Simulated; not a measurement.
Species: the scandium ion Sc2+. Configuration: [Ar] 3d1. Calculated with a radial shooting solver on a logarithmic mesh with Libxc functionals: scalar-relativistic Kohn-Sham, LDA (Slater exchange, VWN5 correlation), spin-polarised, spherical densities, finite nucleus; open shells are filled with parallel spins first; Fermi nuclear charge, rms radius 3.5459 fm.

Unscreened Slater integrals over Kohn-Sham orbitals (cm^-1). They are taken over the spin-up orbitals. Empty in this configuration: 4s.

integral    value
F0(3d,3d)  130280
F2(3d,3d)   59821
F4(3d,3d)   37125
F0(3d,3p)  147060
F2(3d,3p)   68459
G1(3d,3p)   85589
G3(3d,3p)   51148
F0(3d,3s)  151600
G2(3d,3s)   64022
F0(3d,2p)  184070
F2(3d,2p)   28704
G1(3d,2p)   19076
G3(3d,2p)   10776
F0(3d,4s)   79428
G2(3d,4s)   14173
F0(3p,3p)  170510
F2(3p,3p)   85346
F0(3p,3s)  176830
G1(3p,3s)  117260
F0(3p,2p)  232640
F2(3p,2p)   43947
G0(3p,2p)   17368
G2(3p,2p)   17880
F0(3p,4s)   82823
G1(3p,4s)  6701.0
F0(3s,3s)  183920
F0(3s,2p)  245100
G1(3s,2p)   19689
F0(3s,4s)   83551
G0(3s,4s)  4682.4
F0(2p,2p)  651560
F2(2p,2p)  304710
F0(2p,4s)   90852
G1(2p,4s)  2472.0
F0(4s,4s)   65389

Derived for the open shells (J is the average intra-shell exchange parameter used in DFT+U). 3d: Racah B = F2/49 - 5 F4/441 = 799.9 cm^-1, C = 35 F4/441 = 2946 cm^-1, C/B = 3.68, F4/F2 = 0.621, J = (F2 + F4)/14 = 6925 cm^-1.

The run behind this took 0.17 s of wall time on one thread (processor not recorded).
